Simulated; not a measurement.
A geometry optimisation was started from the structure below. C2H6Cl2Si (intended: SMILES ClC[SiH2]CCl), force-field geometry of the drawing.

```xyz
11

Cl    -1.6420    -0.7611     1.7690
C     -1.5422    -0.2816     0.0594
Si    -0.0116     0.7524    -0.2320
C      1.5301    -0.3038    -0.1669
Cl     1.8723    -0.7865     1.5102
H     -2.4395     0.3159    -0.2020
H     -1.5050    -1.1870    -0.5805
H     -0.1060     1.3495    -1.5721
H      0.0697     1.8292     0.7661
H      2.3879     0.2810    -0.5576
H      1.3865    -1.2079    -0.7935
```
Charge 0, spin multiplicity 1.

Task: Describe the outcome of relaxing it with PBE0/def2-TZVP, restricted.

Result: After 8 energy evaluations the energy has fallen by 1.73 kcal/mol and the intended bonds are there. The end point (Cs): minimum.

Final geometry:
```xyz
11

Cl    -1.7753    -0.7891     1.7588
C     -1.5787    -0.2667     0.0659
Si    -0.0105     0.7395    -0.2161
C      1.5673    -0.2895    -0.1658
Cl     2.0023    -0.8165     1.4806
H     -2.4528     0.3336    -0.1927
H     -1.5945    -1.1612    -0.5594
H     -0.1085     1.2881    -1.6004
H      0.0697     1.8469     0.7652
H      2.4027     0.2984    -0.5503
H      1.4785    -1.1834    -0.7857
```

Another start of this set ends 2.70 kcal/mol lower at this level (same bonds; that end against this one: another conformation or arrangement; C2). Bonds are judged by distance (1.2 times the sum of covalent radii, 1.32 for bridging hydrogen, 1.5 where pieces are held stiffly; atoms across a flat four-ring of two O, N, S or halogen bridges, and doubly bridged s-block atoms, are not joined).
